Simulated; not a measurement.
The gradient vanishes at this geometry of Sb2F2 (point group D∞h).

```xyz
4

Sb     0.0000     0.0000    -1.2895
Sb     0.0000     0.0000     1.2895
F      0.0000     0.0000    -3.2221
F      0.0000     0.0000     3.2221
```
Charge 0, spin multiplicity 1.

Problem. A frequency calculation with PBE0-D3(BJ)/def2-TZVP with def2 ECPs, restricted follows. What does it show?

Solution. Saddle of order 2, 91i, 91i cm⁻¹. Vibrational wavenumbers (cm⁻¹): 91i, 91i, 168, 168, 213, 576, 600. The lowest imaginary mode moves mainly F4, F3. Stepping along it and relaxing lowers the energy by 30.3 kcal/mol: the network is kept, and the end is a cis-bent chain F–Sb–Sb–F, SMILES [F]/[Sb]=[Sb]\[F] (that point against this one: Sb–Sb 2.66 against 2.58 Å; sorted bond angles differing by up to 81°), and the point group is then C2v (minimum). The finite-difference Hessian keeps the D3 coordination weights fixed. Another start of this set ends 3.25 kcal/mol lower than the final point (a trans-bent chain F–Sb–Sb–F; that end against this one: another conformation, F–Sb–Sb–F torsions 180° against 0°; C2h). Spin–orbit coupling is left out, which matters for heavy atoms. At the end point: The multiplicity was held at 1; other spin states were not compared, and one may lie lower.
